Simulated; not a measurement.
Consider the hydrogenolysis of a C–N bond: `N[CH2][Al]([OH])[OH]` + H₂ → `[CH3][Al]([OH])[OH]` + NH₃.

Gas-phase electronic energies from the program, PBE0-D4/def2-TZVP geometries. CCSD(T)/CBS adds triple-zeta CCSD(T) − MP2 to the extrapolated MP2 energy (def2 sets, frozen cores). This one scheme is used for every species. One conformer a species, not always the lowest.

| level | ΔE (eV) |
| --- | --- |
| SCS-MP2/def2-QZVPP | -1.34 |
| CCSD/CBS(def2) | -1.38 |

Question: What does CCSD(T)/CBS give? (Best estimate.)

Answer: the program gave: -1.34 eV. The listed levels differ from it by 0.00, -0.04 eV.

Largest T1 diagnostic among the species: 0.012.

The D4 term adds +0.07 eV with B3LYP and +0.04 eV with PBE0; it sums over pairs of atoms, weighted by their polarisabilities, and B3LYP, whose exchange is more repulsive, gets the larger term. From PBE to PBE0 (25 % exact exchange), in def2-TZVPP and without D4, ΔE moves by −0.05 eV. In def2-TZVPP, CCSD(T) changes the Hartree–Fock value by +0.14 eV (the triples alone add +0.04 eV) and MP2 changes it by +0.14 eV.

B3LYP here is the variant with VWN-RPA as its local correlation; programs differ in this.

CCSD(T)/CBS has its own doubt, a few kJ/mol and more with outer-core shells, so smaller differences from it don't rank the levels.

Wall-clock times of runs on species here (2 to 11 atoms): PBE0-D4/def2-TZVPP single point (4 runs), 0.05 to 2.6 s each; CCSD(T)/def2-TZVPP single point (4 runs), 0.1 s to 2.5 min each. They ran on 2 to 4 threads of AMD EPYC 7R13 or Arm Neoverse V1 (where recorded). Some hosts were shared with other jobs. The program was a development build.
